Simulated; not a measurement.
The numbers below are computed, except where a source is named.
All-electron atom: the francium ion Fr5+ in [Hg] 6p2 (the NIST ground configuration).

Level of theory: Dirac Kohn-Sham, BLYP, spin-unpolarised, spherical densities, finite nucleus; open shells are shared between the two j in proportion to 2j + 1; Fermi nuclear charge, rms radius 5.6951 fm (a radial shooting solver on a logarithmic mesh with Libxc functionals).

Energy parts (Ry):
| part | energy |
|---|---|
| total | -48627.8644 |
| kinetic | 57893.5667 |
| electron-nucleus | -123763.3423 |
| Hartree | 18106.5140 |
| exchange-correlation | -864.6027 |

Orbitals (lengths in bohr, moments of r in powers of bohr; <r^-3> diverges for s and p1/2; r(90%) holds 90 % of the orbital's charge):
orbital,occ.,eigenvalue (Ry),r(90%),<r^-3>,<1/r>,<r>
1s1/2,2,-7435.459,0.0273,-,111.3,0.01480
2s1/2,2,-1362.276,0.0969,-,27.82,0.06149
2p1/2,2,-1312.260,0.0843,-,27.79,0.05010
2p3/2,4,-1098.410,0.0969,28880,21.37,0.05966
3s1/2,2,-338.9663,0.236,-,10.17,0.1599
3p1/2,2,-316.0610,0.227,-,10.09,0.1506
3p3/2,4,-267.5395,0.251,6992,8.398,0.1679
3d3/2,4,-230.1686,0.226,1236,8.301,0.1453
3d5/2,6,-220.0551,0.233,980.9,7.941,0.1505
4s1/2,2,-84.98165,0.502,-,4.345,0.3501
4p1/2,2,-74.80945,0.507,-,4.238,0.3495
4p3/2,4,-62.53081,0.557,1783,3.654,0.3849
4d3/2,4,-46.02418,0.572,291.2,3.467,0.3850
4d5/2,6,-43.73912,0.587,225.2,3.341,0.3959
4f5/2,6,-22.15772,0.617,52.95,3.044,0.3943
4f7/2,8,-21.59716,0.626,49.88,2.997,0.4000
5s1/2,2,-20.15762,1.06,-,1.876,0.7498
5p1/2,2,-16.41050,1.13,-,1.762,0.7878
5p3/2,4,-13.76475,1.24,381.5,1.550,0.8695
5d3/2,4,-8.32555,1.47,48.41,1.312,1.006
5d5/2,6,-7.95260,1.52,36.92,1.267,1.036
6s1/2,2,-5.69506,2.34,-,0.7946,1.657
6p1/2,0.666667,-4.62953,2.60,-,0.7116,1.833
6p3/2,1.33333,-4.15565,2.84,69.00,0.6405,2.009

The highest occupied level is 6p3/2 at -56.540 eV. The electron density at the nucleus is 4.088e+06 e/bohr^3.

Cost: the calculation behind this needed 0.13 s of wall time on one thread (processor not recorded).
